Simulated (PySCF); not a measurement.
## Radial density of Rn³⁺ (radon, charge +3)

UHF, [Xe] 4f14 5d10 6s2 6p3, high-spin 4S determinant. All numbers are calculated (PySCF 2.14, the spin-free X2C one-electron Hamiltonian (Gaussian nucleus), in x2c-TZVPPall with one added diffuse shell each of s, p, d, f type (12s8p7d4f, 99 functions)).

| r (bohr) | 4πr²ρ (e/bohr) | 4πr²(ρα − ρβ) |
| --- | --- | --- |
| 0.0118 | 121.4 | 0.0135 |
| 0.0199 | 107.0 | 0.0390 |
| 0.0335 | 145.8 | 0.0544 |
| 0.0564 | 155.9 | -0.0027 |
| 0.0948 | 134.7 | 0.0453 |
| 0.160 | 138.5 | 0.0306 |
| 0.268 | 97.89 | 0.1511 |
| 0.451 | 72.47 | 0.0018 |
| 0.759 | 30.68 | 0.3598 |
| 1.28 | 12.25 | 0.4348 |
| 2.15 | 3.325 | 1.8904 |
| 3.61 | 0.2648 | 0.2259 |
| 6.08 | 0.0006929 | 0.0007 |

Densities and radii are taken from the X2C orbitals without a picture-change correction, which distorts them close to the nucleus.

Spin-orbit coupling, which splits the p, d and f shells strongly at this Z, is absent. Spin-orbit coupling is strong in this species (close to jj coupling), so the high-spin LS determinant is a model state, not a physical level.

Task: Where is the radial spin density 4πr²(ρα − ρβ) most negative, and why is it negative at all?

Result: Around r = 0.0564 bohr, down to -0.0027 e/bohr: exchange with the open shell polarises the paired shells in an unrestricted calculation.
